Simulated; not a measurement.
## Reading a saddle point

A first-order saddle point of CH6AlFSe, closed shell, PBE0-D4/def2-TZVP, with one imaginary mode of 796i cm⁻¹:

```xyz
10
angstrom
Al 0.0658 0.1006 0.5612
H -1.1049 1.3059 0.6069
C 1.4789 0.3405 -0.7408
F 0.2803 -0.5326 2.0776
H -1.7610 0.3824 0.0871
Se -1.9165 -1.1896 -0.4652
H 1.0856 0.7200 -1.6878
H 1.9880 -0.6058 -0.9425
H 2.2280 1.0527 -0.3837
H -2.3444 -1.5740 0.8873
```

Basis: def2-TZVPP and def2-QZVPP; cores frozen in the correlated methods. Filled d shells of the heavier atoms are correlated. The def2 sets are not built for correlating such inner shells, so the correlated values are less sure here. Extrapolation: Hartree–Fock as exp(−7.88 √X), correlation as X^−2.97.

Question: Which contacts change along the imaginary mode, and what lies on either side? (A judgement: the text doesn't fix the answer.)

Answer: By the calculation: The step is CH₄AlF ([CH3][AlH][F]) + H₂Se → CH₄AlFSe ([CH3][Al]([F])[SeH]) + H₂, with the molecules in contact on both sides. Shortening one way: Al1–Se6, H2–H5; lengthening the same way: Al1–H2, H5–Se6.
```tsv
pair	one side (Å)	saddle (Å)	other side (Å)
Al1–Se6	2.72	2.58	2.32
H2–H5	3.31	1.25	0.75
Al1–H2	1.59	1.68	2.46
H5–Se6	1.47	1.67	3.28
```

Question: Which side is lower, and how far does the saddle lie above each? (To be estimated.)

Answer: Computed: The side with Al1–Se6, H2–H5 short is lower by 15.59 kcal/mol; the saddle lies 29.11 kcal/mol above it and 13.52 kcal/mol above the other (CCSD(T) at an estimated basis limit (MP2 extrapolated from triple and quadruple zeta, plus CCSD(T) − MP2 in triple zeta); electronic energies).

T1 diagnostic: at most 0.011.

Exchanges of this kind with a chalcogen hydride build sulfide and selenide films.

Labels in which every atom is bracketed show which atoms are joined, not bond orders.

For scale, one of the runs: CCSD(T)/def2-TZVPP, 236 basis functions, launched by `dft run in.yaml --threads 8 --pin off --events-out ev --progress --plain --max-ram 19148MiB`. The run took 24 s on 8 CPU threads of an Intel Xeon 6975P-C (shared host), with 4.7 GiB of host memory at its peak.
